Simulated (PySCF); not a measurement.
A series of related molecules.

All values: PBE0/pcSseg-1 (PySCF) at GFN2-xTB geometries, gas phase, one conformer each.

Problem. Rank by HOMO–LUMO gap, highest first.
A. `CCCC#CC[Si@@H]1C[C@@H]1F`
B. `C([Si@H]1[C@H](C1)F)C#CC(O)=O`
C. `C/N=C/C#CC[Si@@H]1C[C@H]1F`
D. `C#CC#CC[Si@@H]1C[C@H]1F`

Solution. A (7.18 eV), D (6.26 eV), B (5.93 eV), C (5.77 eV).

All values together:

```tsv
SMILES	change	formula	μ (D)	HOMO (eV)	LUMO (eV)	lowest IAO charge (e)	highest IAO charge (e)	lowest Hirshfeld charge (e)	highest Hirshfeld charge (e)
C#CC[Si@@H]1C[C@H]1F	parent	C5H7FSi	2.10	-6.89	0.40	-0.549 (C)	+0.788 (Si)	-0.180 (C)	+0.337 (Si)
O=C(O)C#CC[Si@@H]1C[C@@H]1F	H on C replaced by COOH	C6H7FO2Si	1.62	-7.17	-1.24	-0.548 (C)	+0.800 (Si)	-0.269 (O)	+0.348 (Si)
CCCC#CC[Si@@H]1C[C@@H]1F	H on C replaced by nPr	C8H13FSi	1.88	-6.84	0.34	-0.558 (C)	+0.795 (Si)	-0.185 (C)	+0.340 (Si)
F[C@@H]1C[Si@@H]1CC#CC1CC1	H on C replaced by cPr	C8H11FSi	2.14	-6.63	0.47	-0.552 (C)	+0.800 (Si)	-0.181 (C)	+0.338 (Si)
NCC#CC[Si@@H]1C[C@H]1F	H on C replaced by CH2NH2	C6H10FNSi	2.24	-6.89	0.38	-0.563 (N)	+0.790 (Si)	-0.236 (N)	+0.336 (Si)
C#CC#CC[Si@@H]1C[C@H]1F	H on C replaced by ethynyl	C7H7FSi	2.00	-6.98	-0.72	-0.549 (C)	+0.787 (Si)	-0.179 (C)	+0.338 (Si)
F[C@@H]1C[Si@H]1CC#CC(Cl)Cl	H on C replaced by CHCl2	C6H7Cl2FSi	3.44	-7.06	-0.79	-0.548 (C)	+0.786 (Si)	-0.179 (C)	+0.339 (Si)
C/N=C/C#CC[Si@@H]1C[C@H]1F	H on C replaced by CH=NMe	C7H10FNSi	2.87	-6.90	-1.13	-0.550 (C)	+0.788 (Si)	-0.181 (C)	+0.338 (Si)
```

Conformers: `[CH:1]#[C:2][CH2:3][Si@@H:4]1[CH2:5][C@H:6]1[F:7]` with C2–C3–Si4–C5 27°; `[O:1]=[C:2]([OH:3])[C:4]#[C:5][CH2:6][Si@@H:7]1[CH2:8][C@@H:9]1[F:10]` with O1–C2–O3–H 0°, C5–C6–Si7–C8 -99°; `[CH3:1][CH2:2][CH2:3][C:4]#[C:5][CH2:6][Si@@H:7]1[CH2:8][C@@H:9]1[F:10]` with C1–C2–C3–C4 63°, C5–C6–Si7–C8 -178°; `[F:1][C@@H:2]1[CH2:3][Si@@H:4]1[CH2:5][C:6]#[C:7][CH:8]1[CH2:9][CH2:10]1` with C3–Si4–C5–C6 96°; `[NH2:1][CH2:2][C:3]#[C:4][CH2:5][Si@@H:6]1[CH2:7][C@H:8]1[F:9]` with H–N1–C2–C3 60° and -59°, C4–C5–Si6–C7 26°; `[CH:1]#[C:2][C:3]#[C:4][CH2:5][Si@@H:6]1[CH2:7][C@H:8]1[F:9]` with C4–C5–Si6–C7 26°; `[F:1][C@@H:2]1[CH2:3][Si@H:4]1[CH2:5][C:6]#[C:7][CH:8]([Cl:9])[Cl:10]` with C3–Si4–C5–C6 25°; `[CH3:1]/[N:2]=[CH:3]/[C:4]#[C:5][CH2:6][Si@@H:7]1[CH2:8][C@H:9]1[F:10]` with C5–C6–Si7–C8 27°.

Problem. Give the shifts from the parent, `C#CC[Si@@H]1C[C@H]1F`.

Solution. 
```csv
SMILES,change in μ (D),change in HOMO (eV),change in LUMO (eV)
O=C(O)C#CC[Si@@H]1C[C@@H]1F,-0.48,-0.28,-1.64
CCCC#CC[Si@@H]1C[C@@H]1F,-0.22,+0.05,-0.06
F[C@@H]1C[Si@@H]1CC#CC1CC1,+0.04,+0.26,+0.07
NCC#CC[Si@@H]1C[C@H]1F,+0.14,0.00,-0.02
C#CC#CC[Si@@H]1C[C@H]1F,-0.10,-0.09,-1.12
F[C@@H]1C[Si@H]1CC#CC(Cl)Cl,+1.34,-0.17,-1.19
C/N=C/C#CC[Si@@H]1C[C@H]1F,+0.77,-0.01,-1.53
```

Time and hardware: 8 timed runs behind this (PBE0/pcSseg-1 NMR shielding; inputs of 14 to 23 atoms) took 21 s to 1.8 min of wall time each (median 74 s), on one thread of Arm Neoverse N1 or Arm Neoverse V1. The hosts were shared with other jobs.
